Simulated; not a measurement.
CH₄ClIOSi (`CO[SiH](Cl)I`). The species carries charge 0 and has multiplicity 1. I takes the def2 core potential.

| atom | x (Å) | y (Å) | z (Å) |
| --- | --- | --- | --- |
| C1 | 0.0973 | 1.3274 | 0.5791 |
| O2 | 0.4241 | 0.4170 | -0.4555 |
| Si3 | 0.0215 | -1.1522 | -0.4648 |
| Cl4 | -2.0052 | -1.3696 | -0.2612 |
| I5 | 0.7641 | -2.0542 | -2.5774 |
| H6 | -0.9863 | 1.4409 | 0.6711 |
| H7 | 0.5054 | 0.9989 | 1.5403 |
| H8 | 0.5359 | 2.2912 | 0.3214 |
| H9 | 0.6433 | -1.8994 | 0.6470 |

List the harmonic frequencies (cm⁻¹, unscaled) at PBE0-D4/def2-TZVP. (Best estimate.)

Computed: 62, 86, 115, 130, 216, 296, 402, 551, 779, 790, 835, 1142, 1180, 1211, 1480, 1494, 1498, 2256, 3033, 3104, 3143.

Is this a minimum?

Yes, all 21 modes are real.

Give the ideal-gas thermochemistry at 298.15 K and 1 bar (rigid rotor, harmonic oscillator; point group C1, symmetry number 1).

Zero-point energy 142.4 kJ/mol; H(298) − E = 164.7 kJ/mol; entropy 384.3 J/(mol·K), of which translation 176.3, rotation 124.3, vibration 83.7; G(298) − E = 50.1 kJ/mol. Modes under 100 cm⁻¹ are hindered rotations or soft bends, so the harmonic entropy is rough.

And at 400, 500, 600, 800 and 1000 K?


```csv
T (K),H − E (kJ/mol),S (J/mol/K),G − E (kJ/mol)
400,176.0,416.7,9.3
500,188.4,444.4,-33.8
600,202.0,469.1,-79.5
800,231.8,511.9,-177.7
1000,264.2,548.1,-283.8
```

Wall-clock times of runs on this molecule (9 atoms): PBE0-D4/def2-TZVP relaxation, 96 s; PBE0-D4/def2-TZVP vibrational analysis, 4.9 min. They ran on 4 threads (processor not recorded). The program was a development build.
